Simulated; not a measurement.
**Molecular dynamics of CH$_{5}$Ga**

The input (input.yaml):

```yaml
crystal:
  periodic: [false, false, false]
  atoms:
    - { symbol: Ga, position_ang: [0.460727, 0.011927, 0.962267] }
    - { symbol: H, position_ang: [1.430732, -0.536781, -0.495474] }
    - { symbol: C, position_ang: [-0.777702, 0.443938, -0.391121] }
    - { symbol: H, position_ang: [0.465972, -0.576843, -0.756619] }
    - { symbol: H, position_ang: [0.666766, -0.954119, 2.170576] }
    - { symbol: H, position_ang: [-0.383363, 1.042736, -1.224168] }
    - { symbol: H, position_ang: [-1.863031, 0.569243, -0.265359] }
basis:
  gaussian: { orbitals: def2-SVP }
hamiltonian:
  xc: b3lyp
  dispersion: d4
md:
  timestep: 0.5
  n_steps: 200
  ensemble: nve
  temperature: 100.0
  initial_velocities: maxwell_boltzmann
  seed: 8681
```

Command:

```bash
$ dft run input.yaml --threads 1 --pin off --max-ram 2048MiB --backend cpu --events-out ev --progress --plain --runs-dir out
```

It starts at the highest image of a converged band. Of that band: Neighbouring images differ by up to 2.0 eV, so the band resolves the path poorly. A vibrational analysis at the climbing image gives one clearly imaginary mode, 1282i cm⁻¹: a first-order saddle point.

Output, in part (step lines, the closing report, with atoms numbered from 0):

```
md step     0: t =     0.00 fs  T =   100.0 K  F+E_penalty+E_count = -53486.95550999 eV  E_kin = 0.064630 eV  conserved = -53486.89087999 eV  (26 SCF iters)
md step     1: t =     0.50 fs  T =    97.8 K  F+E_penalty+E_count = -53486.95406268 eV  E_kin = 0.063210 eV  conserved = -53486.89085281 eV  (24 SCF iters)
md step     2: t =     1.00 fs  T =    91.8 K  F+E_penalty+E_count = -53486.95009566 eV  E_kin = 0.059307 eV  conserved = -53486.89078854 eV  (24 SCF iters)
md step     3: t =     1.50 fs  T =    83.4 K  F+E_penalty+E_count = -53486.94460856 eV  E_kin = 0.053900 eV  conserved = -53486.89070852 eV  (23 SCF iters)
md step     4: t =     2.00 fs  T =    74.6 K  F+E_penalty+E_count = -53486.93886114 eV  E_kin = 0.048227 eV  conserved = -53486.89063433 eV  (23 SCF iters)
md step     5: t =     2.50 fs  T =    67.2 K  F+E_penalty+E_count = -53486.93402751 eV  E_kin = 0.043444 eV  conserved = -53486.89058351 eV  (23 SCF iters)
md step     6: t =     3.00 fs  T =    62.4 K  F+E_penalty+E_count = -53486.93091514 eV  E_kin = 0.040349 eV  conserved = -53486.89056648 eV  (23 SCF iters)
md step     7: t =     3.50 fs  T =    60.7 K  F+E_penalty+E_count = -53486.92979589 eV  E_kin = 0.039210 eV  conserved = -53486.89058563 eV  (23 SCF iters)
[... lines left out ...]
Total energy: -53487.39370625 eV, -1965.6254636471 hartree
Atom 0 at     0.362933    -0.001378     0.941614 Å, force     0.306265     0.100117     0.127814 eV/Å
Atom 1 at     4.520384    -1.985316    -1.590660 Å, force     0.170547    -0.338196     0.077512 eV/Å
Atom 2 at    -0.870493     0.732615    -0.146567 Å, force    -1.433987     0.417614    -0.285918 eV/Å
Atom 3 at     4.859474    -2.661470    -1.435398 Å, force    -0.172690     0.339610    -0.076703 eV/Å
Atom 4 at     1.826274    -0.054925     1.455300 Å, force     0.001812    -0.166695     0.045425 eV/Å
Atom 5 at    -1.560720     0.152961    -0.810161 Å, force     0.605141     0.181644     0.347480 eV/Å
Atom 6 at    -1.458311     1.573494     0.324387 Å, force     0.522912    -0.534094    -0.235610 eV/Å
Dipole moment:     0.129486    -0.160358     0.202015 e Å
```

The steps, from the saved trajectory:

```tsv
time (fs)	T (K)	potential energy less start (eV)	conserved less start (meV/atom)
0.0	100	0.000	0.00
3.0	62	0.025	0.04
6.0	64	0.023	0.01
9.0	56	0.029	0.04
12.0	74	0.017	0.03
15.0	115	-0.010	0.04
18.0	207	-0.069	0.03
21.0	384	-0.184	-0.02
24.0	523	-0.273	0.05
27.0	719	-0.400	-0.04
30.0	829	-0.471	-0.02
33.0	885	-0.507	0.02
36.0	895	-0.514	0.04
39.0	901	-0.518	-0.02
42.0	863	-0.493	-0.03
45.0	815	-0.462	0.04
48.0	809	-0.458	0.04
51.0	811	-0.460	0.01
54.0	820	-0.465	-0.05
57.0	773	-0.435	0.01
60.0	752	-0.421	0.05
63.0	741	-0.414	0.04
66.0	736	-0.411	-0.02
69.0	743	-0.416	-0.05
72.0	768	-0.431	0.02
75.0	787	-0.444	0.05
78.0	762	-0.427	0.02
81.0	719	-0.400	-0.06
84.0	606	-0.327	-0.03
87.0	538	-0.283	0.04
90.0	547	-0.288	0.08
93.0	633	-0.344	0.01
96.0	720	-0.401	-0.05
99.0	770	-0.433	-0.04
```

All steps were run. The conserved energy stayed within 0.077 meV per atom of its start (net change -0.029 meV per atom), so the integration is sound. The system heated up, since it started high on the potential surface and ran downhill. A run of 0.1 ps of so small a system gives no equilibrium averages. The orbitals stay closed-shell, which can raise the energy where a bond breaks towards radicals; this wasn't checked here.

The step under study would form H2–H4 and break Ga1–H2, C3–H4. These pairs go: H2–H4 1.00 → 0.77 Å, Ga1–H2 1.83 → 5.26 Å, C3–H4 1.65 → 6.78 Å. In the last frame they stand as after the step (other bonds may differ from the relaxed reactants and products). Also parted: Ga1–H4 1.82 → 5.74 Å. It ends as CH3Ga + H2. Pairs count as bonded within 1.25 times the sum of covalent radii (0.12 Å more for H–H).

Last frame:

```xyz
7
Properties=species:S:1:pos:R:3
Ga 0.363 -0.001 0.942
H 4.520 -1.985 -1.591
C -0.871 0.733 -0.147
H 4.859 -2.662 -1.435
H 1.826 -0.055 1.455
H -1.561 0.153 -0.810
H -1.458 1.573 0.324
```

Run time: 12 min on 1 thread of Arm Neoverse N1, with other jobs on the host, peak memory 0.24 GiB.
